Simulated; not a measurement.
```yaml
crystal:
  periodic: [false, false, false]
  atoms:
    - {symbol: F, position_ang: [-1.338382, -0.002465, -3.674062]}
    - {symbol: C, position_ang: [-1.733588, 0.059232, -2.340655]}
    - {symbol: C, position_ang: [-3.053219, 0.178646, -1.865428]}
    - {symbol: C, position_ang: [-3.131994, 0.060015, -0.577887]}
    - {symbol: C, position_ang: [-4.373195, 0.196181, 0.242184]}
    - {symbol: S, position_ang: [-5.983007, 0.242399, -0.441093]}
    - {symbol: C, position_ang: [-6.709797, 0.343330, 1.101451]}
    - {symbol: C, position_ang: [-8.187772, 0.405011, 1.163108]}
    - {symbol: F, position_ang: [-8.674788, 1.643315, 0.963772]}
    - {symbol: F, position_ang: [-8.858370, -0.362523, 0.286351]}
    - {symbol: F, position_ang: [-8.653610, 0.092674, 2.493862]}
    - {symbol: C, position_ang: [-5.764988, 0.272611, 2.148566]}
    - {symbol: C, position_ang: [-4.486794, 0.238712, 1.691844]}
    - {symbol: F, position_ang: [-3.413783, 0.177691, 2.468301]}
    - {symbol: S, position_ang: [-1.583669, 0.038205, 0.214937]}
    - {symbol: C, position_ang: [-0.801241, -0.008389, -1.320835]}
    - {symbol: C, position_ang: [0.666441, -0.052023, -1.379702]}
    - {symbol: C, position_ang: [1.443174, -0.153155, -2.556239]}
    - {symbol: C, position_ang: [2.839234, -0.127812, -2.286511]}
    - {symbol: F, position_ang: [3.707075, -0.270876, -3.262843]}
    - {symbol: C, position_ang: [3.201018, -0.203714, -0.870344]}
    - {symbol: C, position_ang: [4.451034, -0.233826, -0.298779]}
    - {symbol: C, position_ang: [5.743342, -0.155385, -0.930411]}
    - {symbol: C, position_ang: [6.772554, -0.242213, -0.019636]}
    - {symbol: F, position_ang: [8.088345, -0.275566, -0.362574]}
    - {symbol: C, position_ang: [6.353258, -0.330543, 1.312668]}
    - {symbol: C, position_ang: [7.233902, -0.351383, 2.555468]}
    - {symbol: F, position_ang: [7.790079, 0.877914, 2.797100]}
    - {symbol: F, position_ang: [6.538027, -0.753416, 3.633145]}
    - {symbol: F, position_ang: [8.218005, -1.225839, 2.401122]}
    - {symbol: S, position_ang: [4.655210, -0.277142, 1.418622]}
    - {symbol: S, position_ang: [1.716235, -0.082456, 0.037897]}
    - {symbol: H, position_ang: [-3.916769, 0.212045, -2.564626]}
    - {symbol: H, position_ang: [-6.070556, 0.306314, 3.234447]}
    - {symbol: H, position_ang: [1.112617, -0.117492, -3.534968]}
    - {symbol: H, position_ang: [5.884435, -0.159744, -2.029176]}
basis:
  gaussian: {orbitals: def2-SVP, fitting: {mean_field: def2-universal-jkfit}}
magnetization: {spin_polarized: true, initial_magnetization: 2}
hamiltonian: {xc: {name: r2SCAN}, dispersion: d3bj}
accuracy: high
scf: {omitted_lower_state_checks: [starts]}
output: {forces: true}
```

```sh
$ dft run in.yaml --threads 2 --pin off --events-out ev --progress --plain --max-ram 32768MiB --backend cuda --devices 0, --max-vram 18GiB
```

Output, abridged:

```
Warning: the engine holds no damping parameters fitted to this dispersion correction and functional, so the run takes those fitted to r2scan beside the three-body term, which d3bj leaves out (hamiltonian.dispersion, under Limitations)
Functional definition: r2SCAN
2704 factors; integrals over basis functions are off by at most 2.2e-1 eV
mean field evaluation 1: about -89130.2979 eV, gradient 8.4e1 eV
mean field evaluation 2: about -89044.9939 eV, gradient 1.5e2 eV
mean field evaluation 4: about -89153.2717 eV, gradient 3.7e1 eV
mean field evaluation 8: about -89164.7048 eV, gradient 2.6e0 eV
mean field evaluation 16: about -89164.7793 eV, gradient 5.4e-2 eV
mean field evaluation 32: about -89164.7793 eV, gradient 7.7e-4 eV
mean field evaluation 64: about -89164.7793 eV, gradient 1.0e-7 eV
mean field -89164.77929233 eV, -3276.7452009350 hartree, gradient 6.9e-8 eV, S^2 2.033503; 0 other end points of the search recorded, 0 dependent functions left out
reference -89164.77929490 eV, -3276.7452010295 hartree; 134, 132 occupied and 350, 352 virtual orbitals, 2704 factors
Total energy: -89165.25967267 eV, -3276.7628545869 hartree
Atom 0 at    -1.338382    -0.002465    -3.674062 Å, force    -0.909773     0.229579     2.047420 eV/Å
Atom 1 at    -1.733588     0.059232    -2.340655 Å, force     0.105270     0.038553    -2.210107 eV/Å
Atom 2 at    -3.053219     0.178646    -1.865428 Å, force     0.115265    -0.376286    -6.940988 eV/Å
Atom 3 at    -3.131994     0.060015    -0.577887 Å, force    -3.041386     0.747104     6.867884 eV/Å
Atom 4 at    -4.373195     0.196181     0.242184 Å, force     1.295799    -0.301022     0.685773 eV/Å
Atom 5 at    -5.983007     0.242399    -0.441093 Å, force     0.883507     0.052219    -0.400205 eV/Å
Atom 6 at    -6.709797     0.343330     1.101451 Å, force     0.266258    -0.712871     0.732045 eV/Å
Atom 7 at    -8.187772     0.405011     1.163108 Å, force    -1.963839     0.420803     2.477300 eV/Å
Atom 8 at    -8.674788     1.643315     0.963772 Å, force     0.359723     0.171862    -0.150234 eV/Å
Atom 9 at    -8.858370    -0.362523     0.286351 Å, force     0.769599    -0.199091     0.441268 eV/Å
Atom 10 at    -8.653610     0.092674     2.493862 Å, force     1.107297     0.036309    -2.348034 eV/Å
Atom 11 at    -5.764988     0.272611     2.148566 Å, force    -3.004781     0.532900     1.412903 eV/Å
Atom 12 at    -4.486794     0.238712     1.691844 Å, force     1.539794    -0.399426    -2.822570 eV/Å
Atom 13 at    -3.413783     0.177691     2.468301 Å, force     0.119056     0.040776     0.102870 eV/Å
Atom 14 at    -1.583669     0.038205     0.214937 Å, force     0.011613    -0.250117     0.743441 eV/Å
Atom 15 at    -0.801241    -0.008389    -1.320835 Å, force     4.003510    -0.007039     0.656191 eV/Å
Atom 16 at     0.666441    -0.052023    -1.379702 Å, force    -2.049598    -0.281837    -0.742616 eV/Å
Atom 17 at     1.443174    -0.153155    -2.556239 Å, force     3.221599     0.623174     2.297009 eV/Å
Atom 18 at     2.839234    -0.127812    -2.286511 Å, force    -2.565538    -0.847948     0.257533 eV/Å
Atom 19 at     3.707075    -0.270876    -3.262843 Å, force     0.749706     0.160634    -0.146172 eV/Å
Atom 20 at     3.201018    -0.203714    -0.870344 Å, force    -0.668774     0.449169    -1.515205 eV/Å
Atom 21 at     4.451034    -0.233826    -0.298779 Å, force     1.190003     0.360409    -0.501918 eV/Å
Atom 22 at     5.743342    -0.155385    -0.930411 Å, force    -0.496990    -0.440413    -1.280566 eV/Å
Atom 23 at     6.772554    -0.242213    -0.019636 Å, force     1.324385    -0.122387    -0.048005 eV/Å
Atom 24 at     8.088345    -0.275566    -0.362574 Å, force    -1.333280     0.122451     0.346567 eV/Å
Atom 25 at     6.353258    -0.330543     1.312668 Å, force     1.167995     0.221997     0.853925 eV/Å
Atom 26 at     7.233902    -0.351383     2.555468 Å, force    -0.481761     0.312762    -0.736037 eV/Å
Atom 27 at     7.790079     0.877914     2.797100 Å, force    -0.492520    -1.015016     0.047413 eV/Å
Atom 28 at     6.538027    -0.753416     3.633145 Å, force    -0.049508     0.593507    -0.059236 eV/Å
Atom 29 at     8.218005    -1.225839     2.401122 Å, force     0.632401    -0.033845    -0.136595 eV/Å
Atom 30 at     4.655210    -0.277142     1.418622 Å, force    -0.855024    -0.160775     1.229452 eV/Å
Atom 31 at     1.716235    -0.082456     0.037897 Å, force    -0.631322    -0.015383     1.088194 eV/Å
Atom 32 at    -3.916769     0.212045    -2.564626 Å, force     0.444828     0.082025     0.445512 eV/Å
Atom 33 at    -6.070556     0.306314     3.234447 Å, force     0.372124    -0.075466    -1.154495 eV/Å
Atom 34 at     1.112617    -0.117492    -3.534968 Å, force    -1.059959    -0.053715    -2.148509 eV/Å
Atom 35 at     5.884435    -0.159744    -2.029176 Å, force    -0.075678     0.096404     0.608791 eV/Å
Dipole moment:    -0.126249    -0.008448    -0.490378 e Å
Checks for a lower state left out: starts
```

Run time 26 s (2 threads of AMD EPYC 7R13 on a shared host and a share (18 GiB) of an NVIDIA H100 80GB HBM3), peak host memory 2.2 GiB.
